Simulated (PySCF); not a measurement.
## Input and output

[CmO2]− (octet). PySCF 2.14.0, UKS PBE0, Cm Stuttgart RSC 1997 with ECP60, O def2-TZVP; non-relativistic Hamiltonian with scalar-relativistic core potentials where named; density fitting; no spin-orbit coupling. Purpose: basis and core treatment small-core/TZVP.

```python
mol = gto.M(atom='''
Cm     0.00000     0.00000     0.00000
O      0.00000     0.00000     1.86668
O     -0.00000    -0.00000    -1.86668''',
    basis={'Cm': 'Stuttgart RSC 1997', 'O': 'def2-TZVP'},
    ecp={'Cm': 'Stuttgart RSC 1997'},
    charge=-1, spin=7)
mf = dft.UKS(mol, xc='PBE0')
mf.grids.atom_grid = (75, 302)  # f atoms: unpruned, at least (60, 302)
mf = mf.density_fit()  # fitting sets: Cm AutoAux, O def2-universal-JKFIT
mf.conv_tol = 1e-08; mf.max_cycle = 55
mf.kernel(dm0)  # dm0: free metal ions and neutral atoms
mf.nuc_grad_method().kernel()
```

Run from Python with OMP_NUM_THREADS=4; the lines above give its settings. Where DIIS fails, smearing, a level shift and second-order steps follow.
It took 13 s on 4 threads of AMD EPYC 7R43 64-Core Processor (Zen 3), on a shared host.

(1) Where do the frontier levels lie, over both spins?

(2) What are the Mulliken charges and spins?

(3) What forces act on the atoms (eV/Å)?

The geometry was relaxed with PBE0 (Cm Stuttgart RSC 1997 with ECP60, O def2-SVP).

Open shells may have lower solutions than the one found.

## Answers

(1) HOMO 0.36 eV, LUMO 1.74 eV. The highest filled level lies above zero, as often for anions with such functionals and bases; it isn't the detachment energy.

(2) 
```csv
atom,charge (e),spin (e)
Cm1,0.519,7.282
O2,-0.760,-0.141
O3,-0.760,-0.141
```

(3) 
```
Cm   0.00  0.00  0.00
O    0.00  0.00 -0.03
O    0.00  0.00  0.03
```
Forces carry noise of the integration grid, about 0.01 to 0.03 eV/Å.
